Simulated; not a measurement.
Energy difference R1 → P1 + P2, each structure at its B3LYP-D3(BJ)/def2-TZVP stationary point, reached from a drawn start (curvature not checked).
R1, F6W (SMILES [F][W]([F])([F])([F])([F])[F]) (charge 0, multiplicity 1, Z-matrix in Å and degrees):
```
W
F 1 1.8457
F 1 1.8457 2 90.01
F 1 1.8457 2 90.00 3 -89.99
F 1 1.8457 2 90.00 4 179.98
F 1 1.8457 2 89.99 4 -90.01
F 1 1.8457 3 90.01 5 -90.00
```
P1, F5W (SMILES [F][W]([F])([F])([F])[F]) (charge 0, multiplicity 2):
```xyz
6

W     -0.0294     0.0459    -0.0002
F     -0.0287     0.0522     1.8972
F     -0.0283     0.0402    -1.8976
F      1.8045    -0.1472     0.0003
F     -0.9205     1.6378    -0.0052
F     -0.7978    -1.6290     0.0054
```
P2: F atom, charge 0, multiplicity 2.

P less R. No zero-point or thermal terms; singlets are restricted closed shells; open shells are unrestricted; no spin–orbit coupling. The spin states of the d-block species are the ones drawn and need not be the lowest.

Cores are frozen in the correlated methods.

The values were computed with Gaussian orbitals. All values are computed, each at the level named. Elements past Kr take the def2 small-core potentials, without spin–orbit coupling.

What is the computed reaction energy (HF/def2-QZVPP)?

259 kJ/mol

Predict the reaction energy from B3LYP/def2-TZVPP.

498 kJ/mol

What reaction energy does CCSD(T)/def2-TZVPP give?

489 kJ/mol
